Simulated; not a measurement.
Frontier orbitals of `C#[C][Zr]([F])([Cl])[Cl]`.

Total charge 0; spin multiplicity 1. Correlated methods include outer-core shells of Zr, which these sets cover unevenly. Zr: def2 effective core potential. The geometry is a stationary point of PBE0-D4/def2-TZVP. Basis def2-TZVPP, the Gaussian-basis code of the program.

```csv
functional,HOMO (eV),LUMO (eV),gap (eV)
PBE,-7.55,-3.44,4.11
PBE0,-8.76,-2.69,6.07
ωB97X-V,-11.09,-0.59,10.50
ωB97M-V,-10.96,-0.66,10.30
```

Against PBE, PBE0 changes HOMO and LUMO by −1.21 and +0.75 eV, ωB97M-V by −3.41 and +2.78 eV. A gap of 4.11 eV thus becomes 10.30 eV for the same molecule, so an orbital gap means little without its functional.

Wall time of a run on this molecule: PBE0-D4/def2-TZVP vibrational analysis, 2.3 min. It ran on 4 threads of Arm Neoverse V1. Shared host; development build.
